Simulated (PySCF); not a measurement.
Isomers of C3H5FSSi, mass 119.987 u with the commonest isotopes. Theory: PBE0/def2-SVPD in PySCF (dipole) on a GFN2-xTB geometry, gas phase. One conformer each, none proved a minimum here; rigid rotors.

Task: Order these by dipole moment, smallest first.
A. `F[Si@H]1C=CSC1`
B. `[F:1][CH2:2][SiH2:3][CH:4]=[C:5]=[S:6]` with F1–C2–Si3–C4 55°, C2–Si3–C4–C5 158°
C. `[CH:1]#[C:2][Si@@H:3]([F:4])[S:5][CH3:6]` with C2–Si3–S5–C6 -66°
D. `[F:1][CH2:2][C:3]([SiH3:4])=[C:5]=[S:6]` with F1–C2–C3–Si4 40°

Result: D (0.96 D), A (1.26 D), B (1.57 D), C (1.82 D).

Task: Order these by radius of gyration √(Σ m r²/M), largest first.
A. `F[Si@H]1C=CSC1`
B. `[F:1][CH2:2][C:3]1=[CH:4][SiH2:5][S:6]1` with F1–C2–C3–C4 0°
C. `[CH:1]#[C:2][Si@@H:3]([F:4])[S:5][CH3:6]` with C2–Si3–S5–C6 -66°
D. `[F:1][CH2:2][C:3]([SiH3:4])=[C:5]=[S:6]` with F1–C2–C3–Si4 40°
E. `[F:1][CH2:2][SiH2:3][CH:4]=[C:5]=[S:6]` with F1–C2–Si3–C4 55°, C2–Si3–C4–C5 158°

Result: E (2.388 Å), D (2.108 Å), B (1.903 Å), C (1.867 Å), A (1.769 Å).

Task: Order these by rotational constant B, largest first.
A. `[CH:1]#[C:2][Si@@H:3]([F:4])[S:5][CH3:6]` with C2–Si3–S5–C6 -66°
B. `[F:1][CH2:2][SiH2:3][CH:4]=[C:5]=[S:6]` with F1–C2–Si3–C4 55°, C2–Si3–C4–C5 158°
C. `[F:1][CH2:2][C:3]([SiH3:4])=[C:5]=[S:6]` with F1–C2–C3–Si4 40°
D. `F[Si@H]1C=CSC1`
E. `[F:1][CH2:2][C:3]1=[CH:4][SiH2:5][S:6]1` with F1–C2–C3–C4 0°

Result: D (1764 MHz), A (1667 MHz), E (1503 MHz), C (1266 MHz), B (802.0 MHz).

| SMILES | point group | Ia (u·Å²) | Ib (u·Å²) | Ic (u·Å²) | κ | μa (D) | μb (D) | μc (D) |
| --- | --- | --- | --- | --- | --- | --- | --- | --- |
| FCC([SiH3])=C=S | C1 | 144.56 | 399.04 | 523.11 | -0.76 | 0.12 | 0.13 | 0.94 |
| C#C[Si@@H](F)SC | C1 | 170.23 | 303.23 | 363.17 | -0.65 | 0.82 | 1.53 | 0.55 |
| FC[SiH2]C=C=S | C1 | 64.39 | 630.14 | 674.13 | -0.99 | 0.85 | 1.07 | 0.78 |
| F[Si@H]1C=CSC1 | C1 | 108.59 | 286.53 | 355.42 | -0.79 | 0.60 | 0.30 | 1.07 |
| FCC1=C[SiH2]S1 | Cs | 103.15 | 336.30 | 430.04 | -0.82 | 1.14 | 0.64 | 0.00 |

Time and hardware: 5 timed runs behind this (TDDFT PBE0/def2-SVPD; inputs of 11 atoms) took 8.8 to 40 s of wall time each (median 39 s), on one thread of AMD EPYC 9R45 or Arm Neoverse N1. The hosts were shared with other jobs, which can slow a run.
